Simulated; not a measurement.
Sr2+, configuration [Ar] 3d10 4s2 4p5 4d1 (not the ground configuration).

Method: Dirac Kohn-Sham, LDA (Slater exchange, VWN5 correlation), spin-unpolarised, spherical densities, point nucleus; open shells are shared between the two j in proportion to 2j + 1; computed with a radial shooting solver on a logarithmic mesh with Libxc functionals.

Energy parts (hartree):
total: -3174.63168
kinetic: 3269.15191
electron-nucleus: -7641.69406
Hartree: 1298.75839
exchange-correlation: -100.84792

Orbitals (lengths in bohr, moments of r in powers of bohr; r(max) is where P^2 peaks):
| orbital | occ. | eigenvalue (hartree) | r(max) | <1/r> |
|---|---|---|---|---|
| 1s1/2 | 2 | -585.2466 | 0.02556 | 38.95 |
| 2s1/2 | 2 | -79.83066 | 0.1454 | 8.768 |
| 2p1/2 | 2 | -72.77274 | 0.1137 | 8.747 |
| 2p3/2 | 4 | -70.26301 | 0.1171 | 8.407 |
| 3s1/2 | 2 | -12.88942 | 0.4365 | 2.931 |
| 3p1/2 | 2 | -10.32457 | 0.4249 | 2.825 |
| 3p3/2 | 4 | -9.93876 | 0.4340 | 2.742 |
| 3d3/2 | 4 | -5.41715 | 0.3740 | 2.522 |
| 3d5/2 | 6 | -5.34972 | 0.3767 | 2.501 |
| 4s1/2 | 2 | -2.11747 | 1.180 | 1.011 |
| 4p1/2 | 1.66667 | -1.46871 | 1.290 | 0.8894 |
| 4p3/2 | 3.33333 | -1.42248 | 1.316 | 0.8681 |
| 4d3/2 | 0.4 | -0.55419 | 1.829 | 0.5678 |
| 4d5/2 | 0.6 | -0.55058 | 1.841 | 0.5640 |
| 4f5/2 | 0 | -0.15950 | 5.427 | 0.1858 |
| 4f7/2 | 0 | -0.15950 | 5.428 | 0.1858 |
| 5s1/2 | 0 | -0.54028 | 3.093 | 0.3815 |
| 5p1/2 | 0 | -0.39879 | 3.650 | 0.3228 |
| 5p3/2 | 0 | -0.39180 | 3.712 | 0.3178 |
| 5d3/2 | 0 | -0.21017 | 5.722 | 0.2195 |
| 5d5/2 | 0 | -0.20944 | 5.745 | 0.2187 |

The highest occupied level is 4d5/2 at -14.982 eV. Summed over all electrons, <r^2> = 29.25 bohr^2, which gives a Langevin (diamagnetic) susceptibility term of -23.2 x 10^-6 cm^3/mol.

Cost: the run behind this took 0.16 s on one thread (processor not recorded).
